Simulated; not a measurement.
A structure relaxed at PBE-D4/def2-SVP, charge -1, quartet:

```xyz
35

C     0.8264    2.5441   -1.6903
C    -0.8361   -2.5327    1.6897
C     2.7549   -0.9632   -0.0876
C     4.1278   -0.9783    0.5545
C     2.5326   -1.6933   -1.2779
C     1.2924   -1.7409   -1.9551
C     1.1634   -2.5590   -3.2246
C    -2.7512    0.9652    0.0848
C    -4.1227    0.9843   -0.5602
C    -2.5307    1.6900    1.2785
C    -1.2904    1.7376    1.9558
C    -1.1648    2.5458    3.2319
Cr    0.0022    0.0023   -0.0022
N     0.5209    1.5755   -1.0581
N    -0.5180   -1.5703    1.0541
O     1.8846   -0.2634    0.5271
O     0.2261   -1.1428   -1.5937
O    -1.8800    0.2682   -0.5319
O    -0.2222    1.1457    1.5903
S     1.2424    3.8567   -2.5498
S    -1.2677   -3.8375    2.5533
H     4.8526   -1.6077    0.0051
H     4.5127    0.0607    0.6121
H     4.0371   -1.3444    1.5976
H     3.3742   -2.2575   -1.7020
H     2.1089   -3.0538   -3.5152
H     0.8235   -1.8992   -4.0490
H     0.3750   -3.3265   -3.0830
H    -4.8536    1.5953    0.0018
H    -4.0323    1.3764   -1.5940
H    -4.4989   -0.0559   -0.6440
H    -3.3735    2.2504    1.7052
H    -2.1039    3.0599    3.5095
H    -0.3561    3.2950    3.1091
H    -0.8556    1.8733    4.0583
```

**Question.** Give its formula, name or SMILES.

**Answer.** trans-[Cr(NCS)2(acac)2]- (C12H14CrN2O4S2⁻).

**Question.** Summarise the bond lengths by kind (pairs closer than 1.2 times the sum of covalent radii, bridged metal pairs left out).

**Answer.** 8 × C–C 1.41 to 1.52 Å; 4 × C–O 1.27 Å; 4 × Cr–O 1.97 Å; 2 × Cr–N 1.96 Å; 2 × C–N 1.20 Å; 2 × C–S 1.62 Å; 14 × C–H 1.10 to 1.11 Å. The metal has 6 neighbours: N 1.96 Å, N 1.96 Å, O 1.97 Å, O 1.97 Å, O 1.97 Å, O 1.97 Å.

The relaxation made no stability test and no search for a lower SCF solution. No other spin state of charge -1 was run.

Time and hardware: the PBE-D4/def2-SVP relaxation behind this (35 atoms in its input) took 28 s (wall time) on one NVIDIA H100 GPU, with 4 threads of AMD EPYC 7R13. Command: `dft run in.yaml --threads 4 --pin off --events-out ev --progress --plain --max-ram 41984MiB --backend cuda --devices 0, --max-vram 37GiB`. The host and GPU were shared, so the time is rough. The program was a development build.
